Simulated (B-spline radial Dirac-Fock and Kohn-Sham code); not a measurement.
**Diagram lines of Cf⁶³⁺**

System: californium as Cf⁶³⁺, configuration 1s2 2s2 2p6 3s2 3p6 3d10 4s2 4p5.

Calculated with a B-spline atomic structure program, using Dirac-Fock ΔSCF + Breit + QED. A line energy is the difference of two single-hole energies; the list is a selection of electric-dipole transitions between resolved j subshells. Electron correlation is not included.

| line | energy (eV) | wavelength (Å) |
| --- | --- | --- |
| Kβ3 (K-M2) | 128779.7 | 0.096276 |
| Kα2 (K-L2) | 109851.7 | 0.11287 |
| Lγ5 (L2-N1) | 23978.2 | 0.51707 |
| Lβ1 (L2-M4) | 20801.2 | 0.59604 |
| Lβ4 (L1-M2) | 19828.6 | 0.62528 |
| Lη (L2-M1) | 18531.3 | 0.66905 |
